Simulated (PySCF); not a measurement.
This PySCF input asks for the NMR shieldings of SMILES C=[C]1[GeH2][CH]=C1C(Cl)(Cl)Cl, C₅H₅Cl₃Ge; the geometry comes from GFN2-xTB.

```python
import basis_set_exchange as bse
import numpy as np
from pyscf import gto, dft
from pyscf.prop import nmr

atoms = """
C    -0.632698   -1.333629    1.364821
C    -0.656860   -0.389383    0.438303
Ge   -1.947826    0.749591   -0.544961
C    -0.115508    1.157359   -1.135090
C     0.437794    0.255356   -0.303078
C     1.873374   -0.068536   -0.117794
Cl    2.354299    0.250876    1.573627
Cl    2.926514    0.891442   -1.177134
Cl    2.164920   -1.795175   -0.470992
H    -1.544542   -1.696350    1.809644
H     0.283801   -1.781535    1.716484
H    -2.875398    0.127603   -1.554809
H    -2.685450    1.834042    0.195065
H     0.416901    1.797867   -1.816252
"""
names = dict.fromkeys(["C", "Ge", "Cl", "H"], "pcSseg-1")
basis = {el: gto.basis.parse(bse.get_basis(n, elements=[el], fmt="nwchem")) for el, n in names.items()}
mol = gto.M(atom=atoms, basis=basis, charge=0, verbose=0)
mf = dft.RKS(mol, xc="PBE0")
mf.grids.level = 2
mf.grids.alignment = dft.numint.BLKSIZE   # the property module wants whole blocks of grid points
mf.conv_tol = 1e-9
mf.kernel()

calc = nmr.RKS(mf)   # GIAO
C = mf.mo_coeff
Co = C[:, mf.mo_occ > 0]
resp = mf.gen_response(singlet=True, hermi=2)
def vind(x):   # induced exchange potential for any number of trial vectors
    d = np.einsum("pi,xij,qj->xpq", C, 2 * x.reshape(-1, C.shape[1], Co.shape[1]), Co, optimize=True)
    return np.einsum("xpq,pi,qj->xij", resp(d - d.transpose(0, 2, 1)), C, Co, optimize=True).ravel()
mo1, _ = nmr.rhf.solve_mo1(calc, with_cphf=vind)
sigma = calc.kernel(mo1)
for i, s in enumerate(sigma):   # ppm
    print("%2d %-2s %9.2f" % (i, mol.atom_pure_symbol(i), np.trace(s) / 3))
```

**Question.** What does it print?

**Answer.** 
```
 0 C      57.76
 1 C      36.22
 2 Ge   1480.06
 3 C      32.56
 4 C      17.64
 5 C      72.94
 6 Cl    450.92
 7 Cl    493.25
 8 Cl    453.75
 9 H      25.89
10 H      25.25
11 H      26.64
12 H      26.64
13 H      24.15
```

These numbers come from an equivalent density-fitted implementation of the same equations, which agrees with the script to about 0.01 ppm for H and up to a few tenths of a ppm for heavy atoms, so last digits may differ.

Relativistic effects, spin–orbit coupling among them, are left out; they matter for Ge and for the light atoms bonded to it.

Size and cost of the density-fitted run: 223 basis functions, 2.3 min wall time on 1 thread of an Intel Xeon, shared host; peak memory 1.1 GiB.
